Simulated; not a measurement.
C13H14O2S, SMILES CCc1ccc2cccc(S(C)(=O)=O)c2c1. Heavy atoms are numbered as in [CH3:1][CH2:2][c:3]1[cH:4][cH:5][c:6]2[cH:7][cH:8][cH:9][c:10]([S:11]([CH3:12])(=[O:13])=[O:14])[c:15]2[cH:16]1.

Computed with B3LYP-D3(BJ)/def2-SVP.

Bond lengths of the relaxed neutral molecule (Å): C1–C2 1.535, C2–C3 1.510, C3–C4 1.422, C3–C16 1.382, C4–C5 1.375, C5–C6 1.422, C6–C7 1.421, C6–C15 1.435, C7–C8 1.376, C8–C9 1.415, C9–C10 1.380, C10–S11 1.804, C10–C15 1.432, S11–C12 1.802, S11–O13 1.470, S11–O14 1.470, C15–C16 1.422.

**Question.** How do the bond lengths change in the relaxed cation? (An estimate is asked for; the answer gives what the named calculation found.)

**Answer.** 
```json
[
 {"bond": "C1–C2", "neutral (Å)": "1.535", "cation (Å)": "1.544"},
 {"bond": "C2–C3", "neutral (Å)": "1.510", "cation (Å)": "1.495"},
 {"bond": "C3–C4", "neutral (Å)": "1.422", "cation (Å)": "1.404"},
 {"bond": "C3–C16", "neutral (Å)": "1.382", "cation (Å)": "1.424"},
 {"bond": "C4–C5", "neutral (Å)": "1.375", "cation (Å)": "1.390"},
 {"bond": "C5–C6", "neutral (Å)": "1.422", "cation (Å)": "1.429"},
 {"bond": "C6–C7", "neutral (Å)": "1.421", "cation (Å)": "1.403"},
 {"bond": "C6–C15", "neutral (Å)": "1.435", "cation (Å)": "1.435"},
 {"bond": "C7–C8", "neutral (Å)": "1.376", "cation (Å)": "1.405"},
 {"bond": "C8–C9", "neutral (Å)": "1.415", "cation (Å)": "1.397"},
 {"bond": "C9–C10", "neutral (Å)": "1.380", "cation (Å)": "1.397"},
 {"bond": "C10–S11", "neutral (Å)": "1.804", "cation (Å)": "1.818"},
 {"bond": "C10–C15", "neutral (Å)": "1.432", "cation (Å)": "1.432"},
 {"bond": "S11–C12", "neutral (Å)": "1.802", "cation (Å)": "1.790"},
 {"bond": "S11–O13", "neutral (Å)": "1.470", "cation (Å)": "1.466"},
 {"bond": "S11–O14", "neutral (Å)": "1.470", "cation (Å)": "1.466"},
 {"bond": "C15–C16", "neutral (Å)": "1.422", "cation (Å)": "1.410"}
]
```
